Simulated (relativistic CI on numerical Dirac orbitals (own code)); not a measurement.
# Slater and spin-orbit integrals, Mc LXXVII

Calculated at this level of theory: Dirac-Coulomb-Breit CI, orbitals from a KLI potential per configuration, model QED (radiative potential, 1s self-energy scaled to tabulated hydrogen-like ionisation energies up to Z = 110 and extrapolated), unscaled Slater integrals (own radial code, finite nucleus).

Slater integrals F^k, G^k are unscaled and averaged over j, outside the closed core [Ar] 3d10; ζ comes from projecting the Hamiltonian with its Breit term on Σ l·s of the shell.

- 4s²4p⁶4d³: F^2(4d,4d) = 439130, F^4(4d,4d) = 299000, ζ(4d) = 589960 cm⁻¹; <r>(4d) = 0.2247, <r^2>(4d) = 0.05796 (bohr units).
- 4s²4p⁶4d²4f: F^2(4d,4d) = 438940, F^4(4d,4d) = 298870, ζ(4d) = 589520, F^2(4d,4f) = 445940, F^4(4d,4f) = 287820, G^1(4d,4f) = 415730, G^3(4d,4f) = 298280, G^5(4d,4f) = 222780, ζ(4f) = 135070 cm⁻¹; <r>(4d) = 0.2248, <r^2>(4d) = 0.05802, <r>(4f) = 0.2044, <r^2>(4f) = 0.04695 (bohr units).
- 4s²4p⁵4d⁴: ζ(4p) = 5.7716e+06, F^2(4d,4d) = 439120, F^4(4d,4d) = 298990, F^2(4p,4d) = 437670, G^1(4p,4d) = 530390, G^3(4p,4d) = 339890, ζ(4d) = 589270 cm⁻¹; <r>(4p) = 0.2212, <r^2>(4p) = 0.05608, <r>(4d) = 0.2247, <r^2>(4d) = 0.05796 (bohr units).

Task: Give the Racah parameters of the d shell in 4s²4p⁶4d³.

Result: B = F²/49 − 5F⁴/441 = 5572 cm⁻¹ and C = 35F⁴/441 = 23730 cm⁻¹.

Averages of the first 10 configurations, taken without configuration mixing, which lowers the lowest level and can move excited configurations by several eV; other configurations of the list can lie among them:

```json
{"Configuration": "4s²4p⁶4d³", "Parity": "even", "States": "120", "Average energy above the lowest level (eV)": "333.0"}
{"Configuration": "4s²4p⁶4d²4f", "Parity": "odd", "States": "630", "Average energy above the lowest level (eV)": "820.4"}
{"Configuration": "4s²4p⁵4d⁴", "Parity": "odd", "States": "1260", "Average energy above the lowest level (eV)": "1140.1"}
{"Configuration": "4s4p⁶4d⁴", "Parity": "even", "States": "420", "Average energy above the lowest level (eV)": "2104.7"}
{"Configuration": "4s4p⁶4d³4f", "Parity": "odd", "States": "3360", "Average energy above the lowest level (eV)": "2587.7"}
{"Configuration": "4s²4p⁶4d4f5s", "Parity": "odd", "States": "280", "Average energy above the lowest level (eV)": "2351.6"}
{"Configuration": "4s²4p⁶4d²5s", "Parity": "even", "States": "90", "Average energy above the lowest level (eV)": "1865.4"}
{"Configuration": "4s²4p⁶4d²5p", "Parity": "odd", "States": "270", "Average energy above the lowest level (eV)": "2300.5"}
{"Configuration": "4s²4p⁵4d³5s", "Parity": "odd", "States": "1440", "Average energy above the lowest level (eV)": "2669.8"}
{"Configuration": "4s²4p⁶4d²5d", "Parity": "even", "States": "450", "Average energy above the lowest level (eV)": "2679.7"}
```

Run time: the run behind this needed 1.5 s of wall time on one thread of Arm Neoverse V2. The host was shared with other jobs, which can slow a run.
